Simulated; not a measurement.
Saddle point of C₂H₈AlCl, singlet (CH₄AlCl ([CH3][AlH][Cl]) + CH₄ → C₂H₆AlCl ([CH3][Al]([CH3])[Cl]) + H₂; bonds formed: Al1–C6, H2–H5; bonds broken: Al1–H2, H5–C6), PBE0-D4/def2-TZVP structure:

Al1  (-0.321, 0.643, 0.193)
H2  (1.169, 1.166, 0.920)
C3  (-0.245, 0.618, -1.741)
Cl4  (-1.909, 1.460, 1.314)
H5  (0.956, 0.142, 1.116)
C6  (0.285, -1.182, 1.067)
H7  (0.712, 0.225, -2.091)
H8  (-1.039, -0.010, -2.155)
H9  (-0.370, 1.622, -2.156)
H10  (0.681, -1.355, 2.071)
H11  (0.836, -1.797, 0.353)
H12  (-0.757, -1.530, 1.109)
(Å)

Energies are electronic, without zero-point energy. Barriers and step energies count from the start structure reached by relaxing down the imaginary mode; all methods use the PBE0-D4 structures, on which another method's saddle can fall below an end. Program: an electronic-structure code. Basis: def2-TZVPP, with def2-QZVPP for the basis limit. Cores are frozen in the correlated methods. B3LYP uses VWN-RPA correlation. Extrapolation: Hartree–Fock as exp(−7.88 √X), correlation as X^−2.97.

```
      method  barrier (kcal/mol)  step energy (kcal/mol)
       SPW92               23.99                    5.50
      PBE-D4                   ?                    5.25
     BLYP-D4               34.16                    5.80
   r2SCAN-D4               30.94                    5.41
      B97M-V               35.15                    9.04
     PBE0-D4               32.72                    5.95
    B3LYP-D4               36.12                    6.41
  r2SCAN0-D4               33.58                    5.93
    BHLYP-D4               40.10                    7.45
CAM-B3LYP-D4               37.13                    6.84
     wB97X-V                   ?                    6.51
     wB97M-V               37.06                    5.86
      B2PLYP                   ?                    6.28
    PBE-QIDH               35.55                    6.01
  RPA on PBE               38.12                    6.69
          HF               50.58                    9.91
         MP2               36.77                    5.14
        CCSD               39.84                    6.86
     CCSD(T)               37.91                    6.23
```

Q: Fill in the withheld barriers. (An estimate is asked for; the value comes from the calculation.)

A: By the calculation: PBE-D4 29.83; wB97X-V 37.35; B2PLYP 37.30 kcal/mol. Each is the energy of the saddle less that of the start structure, by the same method.

For comparison, the barrier by CCSD(T) at an estimated basis limit (MP2 extrapolated from triple and quadruple zeta, plus CCSD(T) − MP2 in triple zeta) is 37.09 kcal/mol.

The T1 diagnostic stays at or below 0.010.

Labels in which every atom is bracketed show which atoms are joined, not bond orders.

For scale, one of the runs: CCSD(T)/def2-TZVPP, 258 basis functions, launched by `dft run in.yaml --threads 4 --pin off --events-out ev --progress --plain --max-ram 9574MiB`. Time: 120 s of wall clock on 4 CPU threads of an Arm Neoverse V1; the host was shared. Peak host memory: 5.6 GiB.
